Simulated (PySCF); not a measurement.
Compound: C8H11 (doublet state).
Geometry (GFN2-xTB, Å), atoms numbered from 1 in this order:
```xyz
19
C8H11 angstrom
C     -2.502    0.156   -0.572
C     -1.606   -0.694    0.336
C     -0.177   -0.247    0.303
C      0.393    0.422    1.342
C      1.729    0.844    1.318
C      2.525    0.570    0.194
C      2.022   -0.088   -0.877
C      0.607   -0.550   -0.935
H     -2.221    0.037   -1.615
H     -3.541   -0.146   -0.463
H     -2.415    1.207   -0.308
H     -1.674   -1.739    0.015
H     -1.981   -0.630    1.359
H     -0.199    0.631    2.223
H      2.146    1.368    2.163
H      3.557    0.893    0.193
H      2.638   -0.301   -1.740
H      0.113   -0.092   -1.808
H      0.577   -1.634   -1.136
```

The hyperfine couplings belong to this conformer and change with its torsions.

As a line formula: `CCC1=C[CH]C=CC1` [radical].

The calculation used UKS B3LYP, pcH-1 on C H, non-relativistic, mean-field spin-orbit, GIAO in PySCF 2.14.0. Isolated species at its GFN2-xTB geometry (one conformer only). Couplings are sensitive to structure, and on GFN2-xTB geometries they can be far from those on DFT ones. Stability of the SCF solution: not tested. ⟨S²⟩ is 0.784 where a pure state has 0.75.

Where do the isotropic ENDOR lines of C5, C3, C7, C6, C4, C8, C1, H18/H19, H15 and H17 fall at 1212.3 mT, to first order?

ν± = |νn ± a/2|, one line for each electron-spin manifold; νn = |g_N| × 7.62259 MHz/T × B.

| nuclei | isotope | g_N | νn (MHz) | a_iso (MHz) | lower line (MHz) | upper line (MHz) |
| --- | --- | --- | --- | --- | --- | --- |
| C5 | 13C | 1.4048 | 12.98 | 48.04 | 11.04 | 37.00 |
| C3 | 13C | 1.4048 | 12.98 | 38.90 | 6.47 | 32.43 |
| C7 | 13C | 1.4048 | 12.98 | 37.34 | 5.69 | 31.65 |
| C6 | 13C | 1.4048 | 12.98 | -36.66 | 5.35 | 31.31 |
| C4 | 13C | 1.4048 | 12.98 | -36.63 | 5.33 | 31.30 |
| C8 | 13C | 1.4048 | 12.98 | -33.16 | 3.60 | 29.56 |
| C1 | 13C | 1.4048 | 12.98 | 22.96 | 1.50 | 24.46 |
| H18/H19 | 1H | 5.5857 | 51.62 | 146.28 | 21.52 | 124.76 |
| H15 | 1H | 5.5857 | 51.62 | -35.89 | 33.67 | 69.56 |
| H17 | 1H | 5.5857 | 51.62 | -27.66 | 37.78 | 65.45 |

The rows for 13C, of low natural abundance, apply to labelled samples.

Which pairs are centred on the nuclear Larmor frequency, and which on half the coupling?

Centred on νn, since |a| < 2νn: C1, H15 and H17. Centred on |a|/2 and split by 2νn: C5, C3, C7, C6, C4, C8 and H18/H19.

At what field would the lower line of C8 fall to zero frequency?

Where νn = |a|/2, that is B = 16.58 MHz/(1.4048 × 7.62259 MHz/T) = 1550 mT, as far as first order holds there.

Couplings of abundant isotopes left out: H12/H13 (13.8 MHz), H16 (9.7 MHz) and H14 (9.4 MHz).

Class means assume fast exchange of nuclei equivalent by connectivity; if that motion is slow, each nucleus keeps its own coupling.

The Mulliken spin populations are largest on C5 (+0.56), C7 (+0.43), C3 (+0.42) and C6 (-0.21). Three atoms exceed +0.15. The positive populations add up to 1.58 and the negative ones to -0.58, together 2S = 1. The angles at C5 add up to 360.0°, so it is planar.

On an x86-64 server with one thread, on a shared host, this took 61 s.
